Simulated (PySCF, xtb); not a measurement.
C6H6O, SMILES C1(C)COC=1C#C.

GFN2-xTB run with xtb at its own geometry gives an orbital gap of 3.62 eV and a dipole moment of 2.13 D.

The structure is a stationary point at r2SCAN-D4/def2-SVP. The structure was generated by enumeration, and PubChem lists no compound with its InChIKey, so it may never have been made.

Q: What does B3LYP/def2-TZVP (PySCF) give? (An estimate is asked for; the answer gives what the named calculation found.)

A: gap 5.02 eV (levels -6.04 and -1.03 eV), dipole 2.03 D.
